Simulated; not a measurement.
C₁₆H₃₆Si₁₆⁺, a nanocrystal cut from zinc blende SiC (hydrogen-capped). The state is a doublet with charge 1. Geometry PBE-D4/def2-SVP, that of the neutral singlet.

```xyz
68

Si   -2.999    1.119    0.767
Si   -0.986    0.161    2.964
Si   -2.763   -1.662   -0.664
Si   -0.750   -2.622    1.532
Si    1.606    1.815    3.582
Si   -0.415    2.774    1.384
Si   -0.203    0.011   -0.055
Si    0.397    2.631   -1.644
Si    2.362    1.666    0.556
Si   -2.186    0.975   -2.259
Si    0.632   -0.123   -3.060
Si    1.792   -0.946    2.136
Si    2.077   -3.721    0.734
Si    2.597   -1.087   -0.860
Si    0.056   -2.763   -1.464
Si    3.224    1.530   -2.442
C    -2.272    2.859    0.999
C    -0.211    1.897    3.061
C    -2.816    0.370    2.504
C    -2.562   -2.614    0.969
C    -2.045    0.111   -0.555
C    -0.051   -0.851    1.646
C    -1.795   -2.749   -1.886
C     0.256   -3.591    0.238
C    -1.401    2.706   -2.249
C     2.500    0.813    2.247
C     0.523    1.778    0.056
C     0.759   -0.993   -1.369
C     1.393    1.615   -2.910
C     3.308    0.671   -0.757
C    -1.177    0.082   -3.598
C     2.735   -1.948    0.827
H    -4.452    1.189    0.358
H    -0.857   -0.538    4.297
H    -4.217   -1.566   -1.059
H    -0.624   -3.283    2.885
H     1.747    1.150    4.929
H     2.195    3.201    3.689
H     0.170    4.165    1.454
H     0.972    4.024   -1.533
H     2.934    3.062    0.644
H    -3.647    1.047   -2.640
H     1.394   -0.934   -4.083
H     1.910   -1.627    3.479
H     2.220   -4.412    2.068
H     2.852   -4.522   -0.284
H     3.355   -1.881   -1.898
H     0.825   -3.537   -2.509
H     3.820    2.915   -2.362
H     4.004    0.752   -3.474
H    -2.778    3.307    1.883
H    -2.477    3.533    0.145
H    -0.777    2.482    3.823
H    -3.260    1.098    3.219
H    -3.375   -0.577    2.630
H    -3.233   -2.250    1.770
H    -2.855   -3.669    0.766
H    -2.174   -3.788   -1.766
H    -1.966   -2.471   -2.944
H    -0.173   -4.617    0.171
H    -1.989    3.447   -1.676
H    -1.385    3.060   -3.303
H     3.580    0.735    2.509
H     1.298    2.117   -3.901
H     4.372    0.597   -0.436
H    -1.620   -0.886   -3.903
H    -1.187    0.733   -4.500
H     3.811   -1.972    1.117
```

Single mean-field runs in def2-SVP are fitted with def2-universal-jkfit. At PBE-D4/def2-SVP the gap within one spin of the charge 1 doublet nearly closes, so an electron or hole may be smeared out by delocalisation error.

(1) Estimate the α-spin orbital energies around the gap (eV) with PBE-D4/def2-SVP, PBE0-D4/def2-SVP.

## Answers

(1) 
```tsv
orbital	PBE-D4/def2-SVP	PBE0-D4/def2-SVP
HOMO−5	-9.50	-10.73
HOMO−4	-9.50	-10.71
HOMO−3	-9.45	-10.62
HOMO−2	-9.36	-10.61
HOMO−1	-9.31	-10.48
HOMO	-9.30	-10.47
LUMO	-4.40	-3.69
LUMO+1	-4.39	-3.69
LUMO+2	-4.38	-3.68
LUMO+3	-3.09	-2.30
LUMO+4	-3.09	-2.29
LUMO+5	-3.08	-2.27
β HOMO	-9.25	-10.36
β LUMO	-9.24	-9.41
```

Wall times with 68 atoms in the input: PBE-D4/def2-SVP single point, 12 s; PBE0-D4/def2-SVP single point, 26 s. They ran on one NVIDIA H100 GPU, with 4 threads of AMD EPYC 7R13. Launch command: `dft run in.yaml --threads 4 --pin off --events-out ev --progress --plain --max-ram 46080MiB --backend cuda --devices 0, --max-vram 37GiB`. This isn't a like-for-like benchmark. The hosts and some GPUs were shared, and the program was a development build.
